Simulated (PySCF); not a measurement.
# Solvent effects on NMR parameters

Atoms are numbered as in `[CH2:1]=[CH:2][SiH:3]1[NH:4][SiH2:5][NH:6][SiH2:7][NH:8]1`. Hydrogens are named by the atom that carries them. Ha(Si5), Ha(Si7) are cis to C2 on the ring; Ha(C1) is cis to Si3; Hb(Si5), Hb(Si7) are trans to C2 on the ring; Hb(C1) is trans to Si3.

GIAO PBE0/pcSseg-1 in PySCF 2.14.0 with density-fitted response routines on one PBE0-D3(BJ)/def2-SVP conformer, non-relativistic, equivalent nuclei averaged. Solvents enter as an IEF-PCM continuum (chloroform with ε = 4.7, acetonitrile with ε = 35.7) around the gas-phase geometry. Shifts are referred to TMS computed in the same medium.

In chloroform, δ in ppm: C1 148.3, C2 146.4, Si3 -21.9, Si5/Si7 -34.8, Hb(C1) 6.56, H(C2) 6.48, Ha(C1) 6.45, Ha(Si5)/Ha(Si7) 5.33, Hb(Si5)/Hb(Si7) 5.20, H(Si3) 5.20, H(N6) 0.98, H(N4)/H(N8) 0.53. Dipole moment 1.29 D.

**Question.** How does each δ change in the more polar medium?

**Answer.** 
```tsv
atoms	environment	Δδ, acetonitrile
C1	terminal =CH2 carbon	+0.4
C2	alkene CH	+0.4
Si3	silicon bonded to C, 2 N, H, in a 6-membered ring	-0.1
Si5/Si7	silicon bonded to 2 N, 2 H, in a 6-membered ring	-0.2
Hb(C1)	hydrogen on a terminal =CH2 carbon	+0.04
H(C2)	hydrogen on an alkene CH	+0.05
Ha(C1)	hydrogen on a terminal =CH2 carbon	+0.02
Ha(Si5)/Ha(Si7)	hydrogen on a silicon bonded to 2 N, in a 6-membered ring	-0.03
Hb(Si5)/Hb(Si7)	hydrogen on a silicon bonded to 2 N, in a 6-membered ring	-0.02
H(Si3)	hydrogen on a silicon bonded to C, 2 N, in a 6-membered ring	-0.04
H(N6)	hydrogen on a nitrogen bonded to 2 Si, in a 6-membered ring	+0.17
H(N4)/H(N8)	hydrogen on a nitrogen bonded to 2 Si, in a 6-membered ring	+0.17
```

Changes are relative to chloroform. The dipole moment becomes 1.36 D in acetonitrile.

**Question.** Which nuclei move most (in ppm), and what does the model miss?

**Answer.** C1 (terminal =CH2 carbon, +0.4 ppm) and C2 (alkene CH, +0.4 ppm) in acetonitrile. A continuum only polarises the solute; specific hydrogen bonds, the anisotropy of aromatic solvents and changes of geometry or conformer are outside it.

Run times: of two timed runs behind this (PBE0/pcSseg-1 NMR shielding; inputs of 19 atoms), the shorter took 44 s of wall time and the longer 46 s, on one thread of AMD EPYC 7R43. The hosts were shared with other jobs, which can slow a run.
